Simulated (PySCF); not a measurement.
# Electron correlation in Ca⁻ (calcium, charge -1)

[Ar] 3d1 4s2, 2D determinant. Calculation: PySCF 2.14, in x2c-QZVPPall with one added diffuse shell each of s, p, d, f type (12s8p5d4f, 89 functions); the spin-free X2C one-electron Hamiltonian (Gaussian nucleus). Frozen: [Ne]; 11 electrons correlated.

```tsv
level	correlation energy (mhartree)
CCSD	-269.10
(T)	-10.08
CCSD(T)	-279.18
```

Diagnostics: T1 = 0.043, D1 = 0.1846, largest double amplitude 0.077.

Task: Is a single reference adequate?

Result: Not fully. The configuration of this anion was assumed by filling the next shell in order. It is not the known or likely ground configuration (Ca⁻, Sr⁻ and Ba⁻, for instance, bind a p electron), so these values are not the electron affinity of the element. T1 exceeds 0.03, a sign that the reference determinant is poor.

This basis was not built for core-valence correlation, so the inner-shell part is incomplete.
